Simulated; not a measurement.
Ionisation ladder of uranium, from U I to U VI. Each ion is in the ground configuration listed by NIST, and IE = E(next ion) - E(this ion). Calculated with a radial shooting solver on a logarithmic mesh with Libxc functionals: scalar-relativistic Kohn-Sham, PBE, spin-unpolarised, spherical densities, point nucleus.

U I: configuration [Rn] 5f3 6d1 7s2; E (hartree) -27979.0626; IE, Delta-SCF (eV) 5.398; IE, NIST (eV) 6.194; kind exp.; error (eV) -0.796
U II: configuration [Rn] 5f3 7s2; E (hartree) -27978.8642; IE, Delta-SCF (eV) 12.087; IE, NIST (eV) 11.6; kind exp.; error (eV) +0.487
U III: configuration [Rn] 5f4; E (hartree) -27978.4200; IE, Delta-SCF (eV) 19.415; IE, NIST (eV) 19.8; kind exp.; error (eV) -0.385
U IV: configuration [Rn] 5f3; E (hartree) -27977.7065; IE, Delta-SCF (eV) 32.672; IE, NIST (eV) 37; kind exp.; error (eV) -4.028
U V: configuration [Rn] 5f2; E (hartree) -27976.5058; IE, Delta-SCF (eV) 47.428; IE, NIST (eV) 46; kind theory; error (eV) +1.428
U VI: configuration [Rn] 5f1; E (hartree) -27974.7629; IE, Delta-SCF (eV) 63.408; IE, NIST (eV) 62; kind semi-emp.; error (eV) +1.408

Reference values: NIST Atomic Spectra Database (exp. = measured, semi-emp. = semi-empirical, theory = theoretical value adopted there). Errors are taken from the NIST values before rounding. The ionisation energy per charge of the ion left behind rises most, in proportion, at U IV ([Rn] 5f3), from 6.472 to 8.168 eV. Against the entries that are not theoretical the mean signed error is -3.9 % and the largest -12.9 %. Spin polarisation and multiplet splitting are left out, so open shells lie too high by an amount that depends on their filling. Spin-orbit splitting is averaged out at the scalar-relativistic level.

Beside tabulated values, note that spin-unpolarised runs miss the spin-polarisation part of the exchange energy of open shells, and scalar-relativistic runs lack spin-orbit coupling.

Timing: 7 timed runs behind this took 0.18 to 3.5 s of wall time each (median 0.2 s), on one thread (processor not recorded).
